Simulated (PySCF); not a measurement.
Dipole moment (D) of eight silicon and germanium compounds: PBE beside ωB97X, computed with PySCF for isolated molecules in the bases named; differences from unrounded values. The eight are the first of their class met in an unordered collection, after screening for sound electronic states; none was chosen by its value, except that the dipole had to exceed 0.05 D. Each molecule has one DFT geometry for both levels.

```
molecule                                                basis  ωB97X
--------------------------------------------------  ---------  -----
C3H9NSi2, SMILES CC1=N[C@@H]([SiH3])[SiH2]1         def2-TZVP   1.97
C2H8N2Si2, SMILES N1=C[Si@@H]([SiH2]1)NC            def2-TZVP   3.25
C2H7ClOSi2, SMILES [Si@@H](Cl)(C([SiH3])=C)O        def2-TZVP   2.21
Si(H)(F)2(OMe) (CH4F2OSi), SMILES CO[SiH](F)F       def2-TZVP   1.45
Si(CCH)(Cl)2(H) (C₂H₂Cl₂Si), SMILES C#C[SiH](Cl)Cl  def2-TZVP   1.98
C2H6ClFSi, SMILES F[SiH](Cl)CC                      def2-TZVP   2.25
C3H6F2Si, SMILES F[SiH2]C1(F)CC1                    def2-TZVP   0.57
C2H12N2Si2, SMILES N[SiH2]NC[SiH2]C                 def2-TZVP   0.40
```

### Question
Estimate the PBE values and say how PBE differs from ωB97X over the set. (Estimate from the structure and the level; the computed values follow.)

### Answer

```json
[
 {"molecule": "C3H9NSi2, SMILES CC1=N[C@@H]([SiH3])[SiH2]1", "PBE": "1.74", "difference": "-0.23"},
 {"molecule": "C2H8N2Si2, SMILES N1=C[Si@@H]([SiH2]1)NC", "PBE": "3.07", "difference": "-0.18"},
 {"molecule": "C2H7ClOSi2, SMILES [Si@@H](Cl)(C([SiH3])=C)O", "PBE": "2.06", "difference": "-0.15"},
 {"molecule": "Si(H)(F)2(OMe) (CH4F2OSi), SMILES CO[SiH](F)F", "PBE": "1.41", "difference": "-0.04"},
 {"molecule": "Si(CCH)(Cl)2(H) (C₂H₂Cl₂Si), SMILES C#C[SiH](Cl)Cl", "PBE": "1.81", "difference": "-0.18"},
 {"molecule": "C2H6ClFSi, SMILES F[SiH](Cl)CC", "PBE": "2.14", "difference": "-0.11"},
 {"molecule": "C3H6F2Si, SMILES F[SiH2]C1(F)CC1", "PBE": "0.64", "difference": "0.06"},
 {"molecule": "C2H12N2Si2, SMILES N[SiH2]NC[SiH2]C", "PBE": "0.41", "difference": "0.01"}
]
```
PBE lies below ωB97X in 6 and above it in 2 of the eight; the mean signed difference is -0.10 and the largest -0.23 D.
